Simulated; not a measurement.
C3H11BClN (SMILES BCl.CN(C)C), singlet, at a GFN2-xTB geometry; PBE/6-31G*.

Here is a job for the program.
Input:
```yaml
crystal:
  periodic: [false, false, false]
  atoms:
    - {symbol: B, position_ang: [-0.88568571, -0.25865444, 0.70463445]}
    - {symbol: H, position_ang: [-0.62641359, -0.55945053, 1.82220982]}
    - {symbol: H, position_ang: [-1.81686272, -0.81960996, 0.23038420]}
    - {symbol: Cl, position_ang: [-1.11774543, 1.55913882, 0.58109029]}
    - {symbol: C, position_ang: [0.66800846, -2.04897222, -0.16469809]}
    - {symbol: N, position_ang: [0.42493083, -0.60783572, -0.21844374]}
    - {symbol: C, position_ang: [1.60045514, 0.10453743, 0.28763144]}
    - {symbol: C, position_ang: [0.18432235, -0.20494265, -1.60597022]}
    - {symbol: H, position_ang: [1.53677168, -2.31594417, -0.77077149]}
    - {symbol: H, position_ang: [-0.20629794, -2.58055020, -0.53381320]}
    - {symbol: H, position_ang: [0.84036385, -2.35181390, 0.86574517]}
    - {symbol: H, position_ang: [1.38665048, 1.17185244, 0.29532603]}
    - {symbol: H, position_ang: [2.47227546, -0.09464796, -0.33911988]}
    - {symbol: H, position_ang: [1.80731132, -0.21256579, 1.30736263]}
    - {symbol: H, position_ang: [1.06303935, -0.40262085, -2.22349956]}
    - {symbol: H, position_ang: [-0.66751548, -0.75341168, -2.00188646]}
    - {symbol: H, position_ang: [-0.05045308, 0.85778943, -1.62631698]}
basis:
  gaussian:
    orbitals: 6-31G*
hamiltonian:
  xc: pbe
```

What the program printed (banner, timings and long lists left out):

```
Functional definition: PBE
1545 factors; their error is unknown
mean field evaluation 1: about -17958.9467 eV, gradient 5.8e1 eV
mean field evaluation 2: about -17951.3797 eV, gradient 7.8e1 eV
mean field evaluation 4: about -17967.2621 eV, gradient 5.2e0 eV
mean field evaluation 8: about -17967.3011 eV, gradient 4.1e-2 eV
mean field evaluation 16: about -17967.1999 eV, gradient 1.1e-4 eV
mean field -17967.19987642 eV, -660.2824168530 hartree, gradient 4.2e-5 eV, S^2 0.000000; 0 other end points of the search recorded, 0 dependent functions left out
reference -17967.19990354 eV, -660.2824178495 hartree; 29, 29 occupied and 87, 87 virtual orbitals, 1545 factors
Total energy: -17967.19990354 eV, -660.2824178495 hartree
```
